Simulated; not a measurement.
Results of a calculation; reference values are marked as such.
Hs4+, 104 electrons, occupied as [Hg] 5f14 6p5 6d4 6f1 (not the ground configuration).

Level of theory: scalar-relativistic Kohn-Sham, OLYP, spin-polarised, spherical densities, point nucleus; open shells are filled with parallel spins first (spin-orbit coupling, left out, can overturn this in heavy ions) (a radial shooting solver on a logarithmic mesh with Libxc functionals).

Energy parts (eV):
part                       energy
total                 -1160066.04
kinetic                1509666.69
electron-nucleus      -3064551.58
Hartree                 412485.51
exchange-correlation    -17666.65

Orbitals (lengths in bohr, moments of r in powers of bohr; <r^-3> diverges for s and p1/2):
orbital  occ.  eigenvalue (eV)  <r^-3>
1s up       1        -175192.6       -
1s down     1        -175192.5       -
2s up       1        -35091.28       -
2s down     1        -35091.08       -
2p up       3        -26885.96   97670
2p down     3        -26885.75   97670
3s up       1        -9338.733       -
3s down     1        -9338.610       -
3p up       3        -7141.113   25310
3p down     3        -7140.986   25310
3d up       5        -5736.142    2339
3d down     5        -5735.971    2339
4s up       1        -2643.974       -
4s down     1        -2643.773       -
4p up       3        -1933.236    7227
4p down     3        -1933.040    7227
4d up       5        -1397.949   626.4
4d down     5        -1397.724   626.5
4f up       7        -885.4072   146.7
4f down     7        -885.1892   146.7
5s up       1        -694.6880       -
5s down     1        -694.2202       -
5p up       3        -461.2332    2002
5p down     3        -460.8446    2001
5d up       5        -270.0028   150.5
5d down     5        -269.5988   150.6
6s up       1        -157.0510       -
6s down     1        -154.9893       -
6p up       3         -97.4134   373.7
5f up       7         -94.4868   23.61
6p down     2         -93.7780   389.2
5f down     7         -93.5204   23.98
6d up       4         -50.6714   18.90
7s up       0         -47.0259       -
6d down     0         -46.6057   18.22
7s down     0         -44.8809       -
7p up       0         -32.5142   77.05
7d up       0         -20.5114   3.908
6f up       1         -20.2696   1.240
7f up       0         -11.9575  0.4828

The highest occupied level is 6f up at -20.270 eV. The configuration is held as typed, so some empty levels lie below it. The density falls to 0.001 e/bohr^3 at r = 4.03 bohr. Spin moment in Bohr magnetons: 6.

Timing: the run behind this needed 0.48 s of wall time on one thread (processor not recorded).
